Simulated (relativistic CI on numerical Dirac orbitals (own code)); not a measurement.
## Energy levels of Md10+

Calculated at this level of theory: Dirac-Coulomb-Breit CI, KLI orbitals optimised for each configuration, model QED, unscaled Slater integrals (own radial code, finite nucleus).

Configurations in the expansion (outside the closed core [Xe] 4f14 5d10 6p6): 5f5.6s2, 5f7, 5f6.6s, 5f4.6s2.7s, 5f4.6s2.7p, 5f3.6s2.7s2, 5f4.6s2.8s, 5f3.6s2.7s.7p, 5f5.7s2. Levels of other configurations are missing.

The lowest level is 5f5.6s2 6H°_5/2, with 48 % of that term; Hund's rules for 5f5.6s2 give 6H° with J = 5/2, in agreement.

| No. | Configuration | Term | J | E (cm⁻¹) | % | Next component (%) | Lifetime (s) | jj configuration (%) |
| --- | --- | --- | --- | --- | --- | --- | --- | --- |
| 1 | 5f5.6s2 | 6H° | 5/2 | 0.0 | 48 | 33 4G° |  | 5f5/2^5 (70) |
| 2 | 5f5.6s2 | 6H° | 7/2 | 11924.9 | 70 | 23 4G° | 9.78e-03 | 5f5/2^4 5f7/2 (78) |
| 3 | 5f5.6s2 | 6F° | 5/2 | 17985.3 | 29 | 22 6H° | 9.04e-03 | 5f5/2^4 5f7/2 (63) |
| 4 | 5f5.6s2 | 6F° | 3/2 | 19286.3 | 55 | 26 4F° | 2.02e-02 | 5f5/2^4 5f7/2 (84) |
| 5 | 5f5.6s2 | 6H° | 9/2 | 20875.0 | 76 | 10 4G° | 1.78e-02 | 5f5/2^3 5f7/2^2 (53) |
| 6 | 5f5.6s2 | 6F° | 1/2 | 21258.7 | 71 | 22 4D° | 1.22e+00 | 5f5/2^4 5f7/2 (65) |
| 7 | 5f5.6s2 | 6H° | 11/2 | 26997.4 | 63 | 17 4I° | 6.21e-02 | 5f5/2^3 5f7/2^2 (41) |
| 8 | 5f5.6s2 | 6F° | 7/2 | 27888.6 | 53 | 20 4F° | 1.35e-02 | 5f5/2^3 5f7/2^2 (49) |
| 9 | 5f5.6s2 | 4M° | 15/2 | 29811.1 | 20 | 19 4I° |  | 5f5/2^4 5f7/2 (87) |
| 10 | 5f5.6s2 | 6H° | 13/2 | 30969.8 | 42 | 26 4I° | 3.32e-01 | 5f5/2^4 5f7/2 (50) |
| 11 | 5f5.6s2 | 6F° | 9/2 | 35339.8 | 55 | 13 4F° | 4.19e-02 | 5f5/2^4 5f7/2 (41) |
| 12 | 5f5.6s2 | 6F° | 5/2 | 37718.1 | 47 | 17 2F° | 2.21e-03 | 5f5/2^3 5f7/2^2 (73) |
| 13 | 5f5.6s2 | 6H° | 15/2 | 41293.7 | 37 | 34 4M° | 1.18e-02 | 5f5/2^3 5f7/2^2 (78) |
| 14 | 5f5.6s2 | 6F° | 11/2 | 41331.2 | 31 | 22 4G° | 1.63e-02 | 5f5/2^4 5f7/2 (43) |
| 15 | 5f5.6s2 | 4F° | 3/2 | 42096.8 | 64 | 28 6F° | 3.01e-03 | 5f5/2^3 5f7/2^2 (80) |
| 16 | 5f5.6s2 | 4I° | 9/2 | 42658.5 | 51 | 20 2H° | 2.95e-03 | 5f5/2^3 5f7/2^2 (63) |
| 17 | 5f5.6s2 | 4L° | 13/2 | 43857.1 | 44 | 30 6H° | 8.12e-03 | 5f5/2^3 5f7/2^2 (49) |
| 18 | 5f5.6s2 | 4K° | 11/2 | 44108.1 | 37 | 26 6F° | 6.29e-03 | 5f5/2^3 5f7/2^2 (56) |
| 19 | 5f5.6s2 | 4P° | 5/2 | 44277.2 | 30 | 22 6P° | 3.44e-03 | 5f5/2^3 5f7/2^2 (56) |
| 20 | 5f5.6s2 | 4G° | 7/2 | 48313.0 | 39 | 20 6F° | 3.48e-03 | 5f5/2^3 5f7/2^2 (67) |
| 21 | 5f5.6s2 | 2P° | 1/2 | 48912.9 | 66 | 19 6F° | 3.12e-03 | 5f5/2^3 5f7/2^2 (62) |
| 22 | 5f5.6s2 | 4M° | 17/2 | 49063.2 | 62 | 18 4L° | 8.28e-03 | 5f5/2^3 5f7/2^2 (96) |
| 23 | 5f5.6s2 | 6P° | 3/2 | 51228.5 | 47 | 36 4P° | 1.25e-02 | 5f5/2^3 5f7/2^2 (63) |
| 24 | 5f5.6s2 | 2G° | 7/2 | 54627.2 | 37 | 27 4H° | 3.22e-03 | 5f5/2^3 5f7/2^2 (48) |
| 25 | 5f5.6s2 | 4G° | 9/2 | 54840.5 | 42 | 32 4H° | 9.31e-03 | 5f5/2^3 5f7/2^2 (84) |
| 26 | 5f5.6s2 | 4L° | 15/2 | 55283.2 | 51 | 27 4K° | 1.08e-02 | 5f5/2^3 5f7/2^2 (83) |
| 27 | 5f5.6s2 | 4M° | 19/2 | 56382.9 | 53 | 22 2N° | 9.84e-02 | 5f5/2^3 5f7/2^2 (78) |
| 28 | 5f5.6s2 | 4I° | 9/2 | 56753.8 | 29 | 18 2H° | 3.67e-03 | 5f5/2^4 5f7/2 (39) |
| 29 | 5f5.6s2 | 4H° | 11/2 | 57605.2 | 32 | 20 4I° | 1.03e-02 | 5f5/2^3 5f7/2^2 (65) |
| 30 | 5f5.6s2 | 4F° | 5/2 | 58327.4 | 42 | 33 4G° | 2.56e-03 | 5f5/2^3 5f7/2^2 (51) |
| 31 | 5f5.6s2 | 4K° | 13/2 | 58882.3 | 56 | 22 2K° | 8.78e-03 | 5f5/2^3 5f7/2^2 (77) |
| 32 | 5f5.6s2 | 4M° | 21/2 | 59075.3 | 42 | 41 2N° | 3.45e+00 | 5f5/2^3 5f7/2^2 (86) |
| 33 | 5f5.6s2 | 2M° | 17/2 | 60310.4 | 39 | 31 4L° | 2.50e-01 | 5f5/2^3 5f7/2^2 (90) |
| 34 | 5f5.6s2 | 6H° | 15/2 | 61451.2 | 30 | 26 2K° | 2.67e-03 | 5f5/2^2 5f7/2^3 (52) |
| 35 | 5f5.6s2 | 4I° | 13/2 | 61983.1 | 37 | 25 4H° | 7.42e-03 | 5f5/2^3 5f7/2^2 (82) |
| 36 | 5f5.6s2 | 4D° | 7/2 | 62001.2 | 38 | 33 6P° | 5.00e-03 | 5f5/2^3 5f7/2^2 (62) |
| 37 | 5f5.6s2 | 2D° | 5/2 | 62218.9 | 23 | 21 4D° | 3.86e-03 | 5f5/2^3 5f7/2^2 (45) |
| 38 | 5f5.6s2 | 4D° | 3/2 | 64029.8 | 24 | 22 4P° | 4.39e-03 | 5f5/2^4 5f7/2 (46) |
| 39 | 5f5.6s2 | 4I° | 11/2 | 64049.7 | 51 | 21 4K° | 1.97e-03 | 5f5/2^2 5f7/2^3 (68) |
| 40 | 5f5.6s2 | 4L° | 13/2 | 65264.4 | 22 | 20 4I° | 2.24e-03 | 5f5/2^2 5f7/2^3 (43) |
| 41 | 5f5.6s2 | 4F° | 9/2 | 65437.0 | 23 | 20 4G° | 3.67e-03 | 5f5/2^3 5f7/2^2 (54) |
| 42 | 5f5.6s2 | 4G° | 5/2 | 66951.3 | 41 | 23 2F° | 2.97e-03 | 5f5/2^3 5f7/2^2 (53) |
| 43 | 5f5.6s2 | 2I° | 11/2 | 67289.7 | 26 | 18 2H° | 4.00e-03 | 5f5/2^3 5f7/2^2 (39) |
| 44 | 5f5.6s2 | 4G° | 7/2 | 67341.5 | 54 | 15 4H° | 2.01e-03 | 5f5/2^3 5f7/2^2 (55) |
| 45 | 5f5.6s2 | 4F° | 7/2 | 69147.4 | 38 | 21 2G° | 2.81e-03 | 5f5/2^2 5f7/2^3 (47) |
| 46 | 5f5.6s2 | 2P° | 3/2 | 69907.2 | 31 | 19 6P° | 5.36e-03 | 5f5/2^3 5f7/2^2 (73) |
| 47 | 5f5.6s2 | 2H° | 11/2 | 70822.0 | 40 | 25 4G° | 3.89e-03 | 5f5/2^3 5f7/2^2 (52) |
| 48 | 5f5.6s2 | 6P° | 7/2 | 71228.7 | 41 | 25 4D° | 1.17e-02 | 5f5/2^3 5f7/2^2 (51) |
| 49 | 5f5.6s2 | 4F° | 9/2 | 71283.5 | 37 | 23 4H° | 5.13e-03 | 5f5/2^3 5f7/2^2 (53) |
| 50 | 5f5.6s2 | 4K° | 17/2 | 71285.8 | 54 | 26 4M° | 3.94e-03 | 5f5/2^2 5f7/2^3 (94) |
| 51 | 5f5.6s2 | 2K° | 15/2 | 71872.2 | 36 | 32 4I° | 8.77e-03 | 5f5/2^3 5f7/2^2 (79) |
| 52 | 5f5.6s2 | 4G° | 5/2 | 72352.8 | 45 | 23 4F° | 2.28e-03 | 5f5/2^2 5f7/2^3 (46) |
| 53 | 5f5.6s2 | 4D° | 3/2 | 72405.7 | 38 | 17 2D° | 1.97e-03 | 5f5/2^2 5f7/2^3 (52) |
| 54 | 5f5.6s2 | 4G° | 9/2 | 74557.9 | 42 | 19 4I° | 1.86e-03 | 5f5/2^2 5f7/2^3 (48) |
| 55 | 5f5.6s2 | 4F° | 5/2 | 74936.0 | 32 | 21 4G° | 5.50e-03 | 5f5/2^3 5f7/2^2 (62) |
| 56 | 5f5.6s2 | 4P° | 1/2 | 75146.4 | 71 | 22 4D° | 1.95e-03 | 5f5/2^2 5f7/2^3 (82) |
| 57 | 5f5.6s2 | 4K° | 15/2 | 75175.4 | 55 | 26 4L° | 4.13e-03 | 5f5/2^2 5f7/2^3 (95) |
| 58 | 5f5.6s2 | 4M° | 19/2 | 75414.3 | 42 | 34 2M° | 5.17e-03 | 5f5/2^2 5f7/2^3 (84) |
| 59 | 5f5.6s2 | 4I° | 11/2 | 76516.0 | 38 | 25 2H° | 4.34e-03 | 5f5/2^3 5f7/2^2 (60) |
| 60 | 5f5.6s2 | 2G° | 9/2 | 78310.0 | 31 | 24 4H° | 3.65e-03 | 5f5/2^2 5f7/2^3 (57) |
| 61 | 5f5.6s2 | 4H° | 13/2 | 78741.2 | 28 | 27 2I° | 5.38e-03 | 5f5/2^3 5f7/2^2 (68) |
| 62 | 5f5.6s2 | 4L° | 19/2 | 79129.2 | 50 | 49 2N° | 3.55e-03 | 5f5/2^2 5f7/2^3 (93) |
| 63 | 5f5.6s2 | 2O° | 21/2 | 79227.4 | 52 | 43 4M° | 5.06e-03 | 5f5/2^2 5f7/2^3 (77) |
| 64 | 5f5.6s2 | 4D° | 7/2 | 79264.8 | 22 | 21 4F° | 3.62e-03 | 5f5/2^2 5f7/2^3 (53) |
| 65 | 5f5.6s2 | 4F° | 9/2 | 79721.3 | 33 | 28 2H° | 2.23e-03 | 5f5/2^2 5f7/2^3 (59) |
| 66 | 5f5.6s2 | 4G° | 11/2 | 80864.0 | 34 | 18 2I° | 3.35e-03 | 5f5/2^3 5f7/2^2 (41) |
| 67 | 5f5.6s2 | 4F° | 7/2 | 81570.6 | 43 | 19 4G° | 4.06e-03 | 5f5/2^2 5f7/2^3 (48) |
| 68 | 5f5.6s2 | 2M° | 17/2 | 82087.0 | 54 | 25 4L° | 4.61e-03 | 5f5/2^2 5f7/2^3 (89) |
| 69 | 5f5.6s2 | 4H° | 13/2 | 82667.2 | 38 | 32 2K° | 3.92e-03 | 5f5/2^2 5f7/2^3 (69) |
| 70 | 5f5.6s2 | 2F° | 5/2 | 82753.2 | 27 | 23 2D° | 2.06e-03 | 5f5/2^2 5f7/2^3 (55) |

Energies count from the lowest computed level; ° marks odd parity; lifetimes are radiative, by E1, M1, E2, M2 decay to levels of this space only; some are left blank where a channel outside the calculation adds to the decay or the decay crosses a small, uncertain gap. Filled j subshells are mostly left out of the jj labels.

The mean weight of the leading LS term, summed over parents, in these 70 levels is 43 %, and that of the leading jj configuration (from the same eigenvectors) 64 %, so jj coupling describes them better and the LS labels are nominal.

At this charge energies of transitions that change n are usually good to better than 1 %, and those within a shell (Δn = 0) to a few per cent. Terms inside the open d or f shell come out 10 to 20 % too wide with unscaled integrals. Levels and lines within the n = 5 or 6 shells can be off by up to 10 % or somewhat more, and those that change n by about 2 %, since core polarisation is missing.

LS names give the leading component of a level, which can be under half, so a name can repeat, a term be missing and a line seem to break the LS rules.

Timing: the run behind this needed 2.1 s (wall time) on one thread (processor not recorded).
